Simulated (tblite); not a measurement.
Species: C3H11FOSi4.
Geometry (GFN2-xTB, Å), atoms numbered from 1 in this order:
```
atom  x, y, z in Å
C1    -1.4676    2.6627   -1.0242
C2    -1.6351    1.3751   -0.7726
F3    -2.8705    0.8383   -0.9932
Si4   -0.3851    0.0818   -0.1380
C5     1.2606    1.0099    0.1776
Si6    2.6512   -0.0644    0.9025
Si7   -0.4471   -1.9903   -1.2669
O8    -1.0081   -2.5870    0.1777
Si9   -1.2445   -1.4877    1.4003
H10   -2.2644    3.2883   -1.3910
H11   -0.5105    3.1202   -0.8634
H12    1.5994    1.4477   -0.7618
H13    1.0706    1.8483    0.8482
H14    3.8953    0.7131    0.9474
H15    2.2907   -0.4666    2.2637
H16    2.8513   -1.2420    0.0561
H17   -1.4680   -2.2938   -2.2669
H18    0.7774   -2.7339   -1.5624
H19   -0.4369   -1.9591    2.5250
H20   -2.6640   -1.5500    1.7391
```

Computed with GFN2-xTB (tblite): harmonic, unscaled wavenumbers at the GFN2-xTB geometry, gas phase. Errors from tens to a few hundred cm⁻¹ against measured bands are possible. Modes of hydrogen on silicon can be 10 to 20 % off. One conformer, not necessarily the lowest.

Harmonic wavenumbers (cm⁻¹): 31.0, 47.6, 58.9, 73.8, 79.3, 93.6, 131.6, 138.8, 180.8, 238.8, 297.4, 328.9, 340.7, 352.0, 374.7, 381.7, 433.7, 491.0, 520.4, 560.2, 567.5, 581.8, 618.3, 642.3, 690.0, 694.6, 721.9, 744.1, 775.5, 776.6, 793.6, 797.2, 801.7, 807.4, 846.4, 874.9, 912.7, 1000.8, 1115.2, 1140.2, 1369.8, 1454.3, 1655.4, 2218.9, 2223.5, 2231.5, 2249.5, 2255.5, 2256.0, 2258.7, 2966.3, 2974.2, 3101.6, 3163.6.

A = 875.0, B = 712.2, C = 496.9 MHz; mass 193.987 u (most abundant isotopes); point group C1, symmetry number 1.

Zero-point energy?

½Σν̃ = 26718 cm⁻¹ = 319.62 kJ/mol.

Entropy at 298.15 K, 1 bar (ideal gas, RRHO, classical rotation)?

Translation 174.55, rotation 131.04, vibration 214.89: S = 520.5 J/(mol K).

And Cp and H(298.15 K) − H(0)?

Cp = 233.55 J/(mol K), of which vibrations give 200.29 (their classical limit is 54 R = 449.0); H(298.15 K) − H(0) = 41.96 kJ/mol without the zero-point energy, 32.05 from vibrations.

Which modes carry the vibrational entropy at 298.15 K?

31.0 cm⁻¹: 24.12; 47.6 cm⁻¹: 20.56; 58.9 cm⁻¹: 18.80; 73.8 cm⁻¹: 16.94; 79.3 cm⁻¹: 16.35; 93.6 cm⁻¹: 14.99 J/(mol K); the other 48 give 103.12 together.

Blend soft modes into free rotors: weight 1/[1 + (100 cm⁻¹/ν̃)⁴] for the oscillator and the rest for a rotor with moment μB/(μ + B), μ = h/(8π²ν), B = 10⁻⁴⁴ kg m². What vibrational entropy results?

190.81 J/(mol K) in place of 214.89, which changes −T·S at 298.15 K by +7.18 kJ/mol.

Hindered rotation and anharmonicity are outside this model. Other conformers, if any are populated, would add a mixing term that is left out. The structure is chiral; the term R ln 2 for an equal mix with its mirror image is left out.

Time and hardware: the GFN2-xTB harmonic vibrations run behind this (20 atoms in its input) took 2.3 s (wall time) on one thread of Arm Neoverse N1, with a peak memory of 0.18 GiB. The host was shared with other jobs, which can slow a run.
